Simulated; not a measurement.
Reaction (formal exchange of groups at a Ga–H bond): `[AlH2][CH2][GaH2]` + `CO/C=C(\O)Cl` → `[OH][GaH][CH2][AlH2]` + `CO/C=C/Cl`

Gas-phase electronic energies from the program, PBE0-D4/def2-TZVP geometries. CCSD(T)/CBS adds triple-zeta CCSD(T) − MP2 to the extrapolated MP2 energy (def2 sets, frozen cores). Double bonds are as drawn, so ΔE can hold a change between cis and trans. Functionals use def2-TZVPP. For Ga outer-core shells are correlated without core-valence functions, which leaves a few kJ/mol of doubt a bond. Scalar relativity is left out up to krypton. Each species was taken in one conformer, which may not be the lowest.

```tsv
level	ΔE (kJ/mol)
ωB97X-V	-140.6
ωB97M-V	-140.9
HF/def2-TZVPP	-152.6
HF/def2-QZVPP	-153.1
```

Question: What does CCSD(T)/CBS give? (Estimate.)

Answer: the program gave: -152.1 kJ/mol. The listed levels differ from it by 11.5, 11.2, -0.5, -1.0 kJ/mol.

Largest T1 diagnostic among the species: 0.014.

The D4 term adds +3.9 kJ/mol with B3LYP and +1.9 kJ/mol with PBE0; it sums over pairs of atoms, weighted by their polarisabilities, and B3LYP, whose exchange is more repulsive, gets the larger term.

B3LYP here is the variant with VWN-RPA as its local correlation; programs differ in this.

CCSD(T)/CBS has its own doubt, a few kJ/mol and more with outer-core shells, so smaller differences from it don't rank the levels.

Wall-clock times of runs on species here (9 to 11 atoms): PBE0-D4/def2-TZVPP single point (4 runs), 1.9 to 5 s each; wB97X-V/def2-TZVPP single point (4 runs), 4.8 to 13 s each; PBE0-D4/def2-TZVP relaxation (4 runs), 31 to 98 s each; CCSD(T)/def2-TZVPP single point (4 runs), 35 s to 5.1 min each. They ran on 2 to 4 threads of various Arm Neoverse and Intel Xeon processors. The hosts were shared with other jobs. The program was a development build.
